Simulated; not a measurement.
A thermochemical cycle in electronic energies (no zero-point or thermal terms), species as SMILES, kcal/mol. Geometries: B3LYP-D3(BJ)/def2-TZVP minima from the program. Valence correlation only, unless marked. UHF or UKS for open shells. Spin-orbit coupling is left out. Non-relativistic. CBS(X,Y): correlation extrapolated as X^-3; Hartree-Fock from the larger set. The bracket is a focal-point correction in the basis named. Anions need diffuse functions, of which def2-TZVPD holds fewer than the aug- sets.

```
step                                                                                      RI-MP2/CBS(aug-cc-pV(T+d)Z,aug-cc-pV(Q+d)Z)+[CCSD(T)-MP2]/aug-cc-pV(D+d)Z  wB97M-V/def2-TZVPD
----------------------------------------------------------------------------------------  ----------------------------------------------------------------------------------  ---------------------------
bond energy D: ClC(Cl)Cl -> Cl[C](Cl)Cl + H atom                                                                                                                       101.1                         99.2
electron affinity EA, positive where the anion is bound: Cl[C](Cl)Cl + e- → Cl[C-](Cl)Cl                                                                                47.7                         44.2
ionisation of the H atom at the same level, IE                                                                                                                         313.7                        310.1
```

Task: Find the deprotonation energy A: ClC(Cl)Cl → Cl[C-](Cl)Cl + H+.

Result: Breaking the bond, ionising the H atom and attaching the electron to the radical add up to the deprotonation, A = D + IE - EA. At RI-MP2/CBS(aug-cc-pV(T+d)Z,aug-cc-pV(Q+d)Z)+[CCSD(T)-MP2]/aug-cc-pV(D+d)Z: A = D + IE - EA = 101.1 + 313.7 - 47.7 = 367.1. At wB97M-V/def2-TZVPD: A = D + IE - EA = 99.2 + 310.1 - 44.2 = 365.1. The functional differs from the first level by -1.9 in D, -3.5 in EA and -2.0 in A; for EA and A the gap mixes functional and basis.
